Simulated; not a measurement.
Values are calculated unless marked as measured or tabulated.
Neutral livermorium inside a hard spherical wall (all orbitals vanish at R), configuration held at [Rn] 5f14 6d10 7s2 7p4 and not refilled when levels cross. Code: a radial shooting solver on a logarithmic mesh with Libxc functionals. Model: scalar-relativistic Kohn-Sham, LDA (Slater exchange, Perdew-Wang correlation), spin-unpolarised, spherical densities, finite nucleus; Fermi nuclear charge, rms radius 6.12 fm (estimated from 0.836 A^(1/3) + 0.57 fm). Eigenvalues in eV, with the zero of energy where the potential of the charges vanishes at infinity; a dash marks a level that is unbound or too diffuse for the functional's potential to be trusted. A positive occupied level is held by the wall or, in an anion where self-interaction has pushed it up, behind a barrier. The pressure on the wall is -dE/dV.

| R (bohr) | E (hartree) | kinetic (hartree) | e(6p) | e(6d) | e(7s) | e(7p) | e(7d, empty) | e(6f, empty) | pressure (GPa) |
|---|---|---|---|---|---|---|---|---|---|
| free | -51620.5791 | 70642.240 | -94.654 | -26.562 | -21.719 | -5.414 | - | - | 0 |
| 20 | -51620.5791 | 70642.240 | -94.654 | -26.562 | -21.719 | -5.414 | 0.669 | 1.492 | < 0.0001 |
| 15 | -51620.5791 | 70642.240 | -94.654 | -26.562 | -21.719 | -5.414 | 0.898 | 2.367 | < 0.0001 |
| 10 | -51620.5787 | 70642.245 | -94.620 | -26.529 | -21.688 | -5.386 | 1.661 | 4.425 | 0.0124 |
| 8 | -51620.5741 | 70642.284 | -94.400 | -26.314 | -21.489 | -5.205 | 2.762 | 6.311 | 0.226 |
| 5 | -51620.3756 | 70643.366 | -91.150 | -23.207 | -18.716 | -1.914 | 11.213 | 14.153 | 24.4 |
| 4 | -51619.7930 | 70646.181 | -86.533 | -18.943 | -14.755 | 4.107 | 23.255 | 21.886 | 166 |
| 3.5 | -51618.9031 | 70650.356 | -81.752 | -14.587 | -10.274 | 11.344 | 36.241 | 29.172 | 509 |
| 2.5 | -51610.3610 | 70687.329 | -56.530 | 10.166 | 21.347 | 61.153 | 111.40 | 67.266 | 7880 |
| 1.5 | -51502.3299 | 71074.305 | 78.408 | 179.82 | 307.02 | 440.63 | 565.53 | 298.18 | 365000 |

Cost: 10 timed runs behind this needed 0.18 to 0.22 s of wall time each (median 0.2 s), on one thread (processor not recorded).
